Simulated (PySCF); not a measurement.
Compound: 6-methylbenzo[b]thiophene, C₉H₈S.
Bonds: C1–C2, C2–C3 (aromatic), C3–C4 (aromatic), C4–C5 (aromatic), C5–C6 (aromatic), C6–C7 (aromatic), C7–S8 (aromatic), S8–C9 (aromatic), C9–C10 (aromatic), C2–C10 (aromatic), C5–C9 (aromatic). Hydrogens: H11, H12, H13 on C1; H14 on C3; H15 on C4; H16 on C6; H17 on C7; H18 on C10.

The closed-shell ground state was solved at several levels (PySCF, density fitting, gas phase, non-relativistic). Geometry: PBE0-D3(BJ)/def2-SVP; no solvent, vibrations or thermal averaging.

```tsv
level	basis functions	HOMO (eV)	LUMO (eV)	gap (eV)	dipole (D)
HF/pcSseg-1	217	-8.02	2.70	10.72	0.94
PBE0/pcSseg-1	217	-6.27	-0.79	5.48	0.68
```

Question: What might PBE0/def2-SVPD (271 basis functions) give for the same quantities?

Answer: HOMO -6.26 eV, LUMO -0.81 eV, gap 5.45 eV, dipole 0.71 D.

Question: Over all these levels, which gives the widest orbital gap and which the narrowest?

Answer: HF/pcSseg-1 (Hartree–Fock, all exact exchange) has the widest, 10.72 eV, and PBE0/def2-SVPD (global hybrid, 25 % exact exchange) the narrowest, 5.45 eV. Functional and basis both differ between the two, so the spread mixes both effects. The HOMO need not be the same orbital at Hartree–Fock and at DFT levels.

Question: How far do the dipole and the HOMO energy spread over the levels?

Answer: The dipole runs from 0.68 to 0.94 D (mean 0.78 D) and the HOMO from -8.02 to -6.26 eV.

Wall time of the runs with 18 atoms in the input: HF/pcSseg-1 NMR shielding, 21 s; PBE0/pcSseg-1 NMR shielding, 39 s; TDDFT PBE0/def2-SVPD, 4.1 min. They ran on one thread (processor not recorded). Each time covers all that its run computed.
